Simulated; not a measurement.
Cartesian coordinates in Å:
```
C -0.4831 0.9133 -0.7670
Si 0.2763 -0.4803 0.1586
O 0.0004 -0.2618 1.7460
Cl -0.5075 -2.2764 -0.4480
Cl 2.2947 -0.5807 -0.1942
H -0.3147 0.7968 -1.8386
H -0.0440 1.8589 -0.4423
H -1.5587 0.9416 -0.5806
H 0.3367 -0.9113 2.3661
```

Charge 0, multiplicity 1.

(1) List the PBE/def2-TZVPP orbital energies in eV. (Best estimate.)

Results:

(1) The calculation gave: Occupied: -2738.96, -2738.96, -1781.59, -510.83, -269.00, -249.55, -249.55, -190.23, -190.23, -190.08, -190.08, -190.08, -190.08, -139.09, -95.87, -95.85, -95.76, -25.66, -20.91, -20.29, -17.77, -14.13, -11.91, -10.78, -10.28, -9.83, -9.79, -9.04, -8.53, -8.19, -7.82, -7.79, -7.50. Lowest empty: -0.30, 0.05, 0.72, 0.83, 1.47, 1.93, 2.11, 2.15.
